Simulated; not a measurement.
```yaml
crystal:
  periodic: [false, false, false]
  atoms:
    - {symbol: K, position_ang: [-1.762514, 1.543422, 0.323918]}
    - {symbol: K, position_ang: [-0.321524, -2.268347, 0.506132]}
    - {symbol: K, position_ang: [1.941310, 0.691116, -0.667915]}
    - {symbol: O, position_ang: [-0.042909, 0.034555, -0.055777]}
basis:
  gaussian: {orbitals: def2-SVPD}
magnetization: {spin_polarized: true, initial_magnetization: 1}
hamiltonian: {xc: {name: BHLYP}, dispersion: d3bj}
relax: {f_tol: 0.0001, max_steps: 2}
output: {forces: true}
```

```sh
$ dft run in.yaml --threads 4 --pin off --events-out ev --progress --plain --max-ram 3916MiB
```

It prints (some lines left out):

```
Functional definition: BHLYP
1064 factors; integrals over basis functions are off by at most 2.4e-4 eV
mean field evaluation 1: about -50997.8633 eV, gradient 5.9e1 eV
mean field evaluation 2: about -50780.6929 eV, gradient 1.1e2 eV
mean field evaluation 4: about -51007.4448 eV, gradient 3.5e1 eV
mean field evaluation 8: about -51013.1394 eV, gradient 2.9e-1 eV
mean field evaluation 16: about -51013.3127 eV, gradient 2.7e-3 eV
mean field evaluation 32: about -51013.3033 eV, gradient 5.6e-1 eV
mean field -51013.31272041 eV, -1874.7046644096 hartree, gradient 4.8e-5 eV, S^2 0.751360; 6 other end points of the search recorded, 0 dependent functions left out
reference -51013.31284539 eV, -1874.7046690028 hartree; 33, 32 occupied and 71, 72 virtual orbitals, 1064 factors
relax step   1: F+E_penalty+E_count = -51013.53604382 eV  Δ(F+E_penalty+E_count) = +0.000e0 eV  max|allowed force component| = 1.422e0 eV/Å  Δτ_max = 0.0000 Å  (84 SCF iters, accepted)
1064 factors; integrals over basis functions are off by at most 2.5e-4 eV
mean field -51013.43930298 eV, -1874.7093162334 hartree, gradient 3.8e-5 eV, S^2 0.751707; 0 other end points of the search recorded, 0 dependent functions left out
reference -51013.43942877 eV, -1874.7093208560 hartree; 33, 32 occupied and 71, 72 virtual orbitals, 1064 factors
relax step   2: F+E_penalty+E_count = -51013.65541100 eV  Δ(F+E_penalty+E_count) = -1.194e-1 eV  max|allowed force component| = 7.941e-2 eV/Å  Δτ_max = 0.1715 Å  (47 SCF iters, accepted)
Error: geometry relaxation did not converge after 2 steps: max|allowed force component| = 7.94e-2 eV/Å (threshold 1.0e-4). Raise `relax.max_steps` over both its present limit and 2, loosen `relax.f_tol`, or start from a geometry closer to equilibrium. Where this run's directory can be resumed (`checkpoint.write`), a resume goes on for up to `relax.max_steps` more
```

Problem. What is wrong with this run?

Solution. The relaxation is allowed too few steps for its threshold. The SCF steps converged, but the relaxation ran out of steps.

Timing: the calculation behind this (4 atoms in its input) lasted 14 s of wall time on 4 threads of Arm Neoverse V1. The host was shared, so the time is rough. The program was a development build.
